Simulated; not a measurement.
# What each rung costs, and what it gives

Saddle point of CH₁₁AlN₂, singlet (CH₈AlN ([CH3][AlH2][NH3]) + NH₃ → AlN₂H₇ ([NH2][AlH2][NH3]) + CH₄; bonds formed: Al1–N6, C2–H7; bonds broken: Al1–C2, H7–N8), PBE0-D4/def2-TZVP structure:

```xyz
15
angstrom
Al -0.3928 0.0550 -0.3461
C 0.4844 -1.9839 -0.7001
H 0.0257 0.6631 -1.7704
H -1.8377 -0.4463 0.1393
H -1.3663 2.1420 1.1797
N -1.0054 2.0826 0.2337
H 0.9600 -1.0310 0.3455
N 1.0166 0.0179 1.0178
H -0.3240 -2.0673 -1.4388
H 1.4156 -2.1120 -1.2633
H 0.3605 -2.8482 -0.0374
H -1.7595 2.3343 -0.3963
H -0.2734 2.7761 0.1248
H 0.8118 -0.1086 1.9999
H 1.8844 0.5261 0.9116
```

Barriers are electronic and count from the start structure reached by relaxing down the imaginary mode.

Computed with an electronic-structure code (basis: as named in each row); correlated methods freeze the cores. B3LYP uses VWN-RPA correlation. Extrapolation: Hartree–Fock as exp(−7.88 √X), correlation as X^−2.97.

Times are rough, for one single point on 8 threads of a shared host (Arm Neoverse V2).

The estimate by CCSD(T) at an estimated basis limit (MP2 extrapolated from triple and quadruple zeta, plus CCSD(T) − MP2 in triple zeta) is 135.5 kJ/mol.

```
      method       basis  time (s)  barrier (kJ/mol)  method less estimate
          HF      STO-3G   under 1             220.6                  85.2
      PBE-D4      STO-3G   under 1             114.5                 -20.9
       SPW92    def2-SVP   under 1              92.1                 -43.3
    B3LYP-D4       6-31G   under 1             138.7                   3.2
      PBE-D4    def2-SVP   under 1             111.7                 -23.8
     PBE0-D4    def2-SVP   under 1             123.3                 -12.2
       SPW92  def2-TZVPP   under 1              96.2                 -39.3
      PBE-D4  def2-TZVPP         1             115.5                 -19.9
     BLYP-D4  def2-TZVPP         1             129.3                  -6.2
    B3LYP-D4  def2-TZVPP         1             136.3                   0.8
    BHLYP-D4  def2-TZVPP         1             148.9                  13.4
     PBE0-D4  def2-TZVPP         2             125.3                 -10.1
CAM-B3LYP-D4  def2-TZVPP         2             138.9                   3.4
   r2SCAN-D4  def2-TZVPP         2             119.2                 -16.2
     wB97M-V    def2-SVP         2             129.1                  -6.4
  r2SCAN0-D4  def2-TZVPP         2             127.0                  -8.4
     CCSD(T)    def2-SVP         3             146.0                  10.5
      B2PLYP  def2-TZVPP         3             138.8                   3.4
    PBE-QIDH  def2-TZVPP         3             131.9                  -3.5
  RPA on PBE  def2-TZVPP         3             136.8                   1.3
     wB97X-V  def2-TZVPP         4             136.2                   0.7
     wB97M-V  def2-TZVPP         4             132.9                  -2.6
      B97M-V  def2-TZVPP         4             138.1                   2.6
         MP2  def2-QZVPP        14             129.7                  -5.8
     CCSD(T)  def2-TZVPP        95             137.9                   2.4
```

All methods are single points on the PBE0-D4 structures.

T1 diagnostic: at most 0.009.

Labels in which every atom is bracketed show which atoms are joined, not bond orders.
